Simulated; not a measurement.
Charge is removed step by step from the 7p1/2 level of Fl, starting from [Rn] 5f14 6d10 7s2 7p(1/2: 2, 3/2: 0). Calculated with a radial shooting solver on a logarithmic mesh with Libxc functionals: Dirac Kohn-Sham, BLYP, spin-unpolarised, spherical densities, finite nucleus; Fermi nuclear charge, rms radius 6.1 fm (estimated from 0.836 A^(1/3) + 0.57 fm).

removed (e),E - E(0) (eV),eigenvalue (eV),E minus straight line (eV)
0,0.000,-4.853,0.000
0.25,1.438,-6.661,-0.709
0.5,3.337,-8.544,-0.957
0.75,5.715,-10.491,-0.726
1,8.587,-12.498,0.000

Removing the whole electron costs 8.587 eV by Delta-SCF, against 4.853 eV from minus the eigenvalue at the starting occupation. Slater's transition state (half an electron removed) gives 8.544 eV. Integrating minus the eigenvalue over the occupation (Janak's theorem) gives 8.587 eV. The mean slope of the eigenvalue, de/dn, is 7.64 eV per electron.

Timing: 5 timed runs behind this needed 0.22 to 0.24 s of wall time each (median 0.23 s), on one thread (processor not recorded).
